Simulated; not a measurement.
Values are calculated unless marked as measured or tabulated.
Species: U86+. Configuration: [He] 2s2 2p2 (the NIST ground configuration).

Code: a radial shooting solver on a logarithmic mesh with Libxc functionals. Model: Dirac Kohn-Sham, LB94 model potential, spin-unpolarised, spherical densities, finite nucleus; open shells fill j = l - 1/2 first; Fermi nuclear charge, rms radius 5.8571 fm.

Energy parts (eV):
kinetic: 533506.54
electron-nucleus: -934312.83
Hartree: 13674.79
(The LB94 potential has no energy functional, so no total or exchange-correlation energy is given.)

Orbitals (lengths in bohr, moments of r in powers of bohr):
| orbital | occ. | eigenvalue (eV) | <r> | <r^2> |
|---|---|---|---|---|
| 1s1/2 | 2 | -127074.4 | 0.01362 | 0.0002602 |
| 2s1/2 | 2 | -31540.19 | 0.05495 | 0.003637 |
| 2p1/2 | 2 | -31134.32 | 0.04418 | 0.002465 |
| 2p3/2 | 0 | -26991.21 | 0.05378 | 0.003505 |

The highest occupied level is 2p1/2 at -31134 eV. Summed over all electrons, <r^2> = 0.01273 bohr^2, which gives a Langevin (diamagnetic) susceptibility term of -0.0101 x 10^-6 cm^3/mol. For comparison, the ionisation energy in NIST's Atomic Spectra Database is 31060 eV (theoretical). In exact Kohn-Sham theory the highest level is minus the ionisation energy; the functional's error, spin-orbit coupling or QED terms that a run lacks, the filling of open shells and the uncertainty of a tabulated value can all part the two. The electron density at the nucleus is 5.905e+06 e/bohr^3.

Beside tabulated values, note that spin-unpolarised runs miss the spin-polarisation part of the exchange energy of open shells.

Timing: the calculation behind this took 0.07 s of wall time on one thread (processor not recorded).
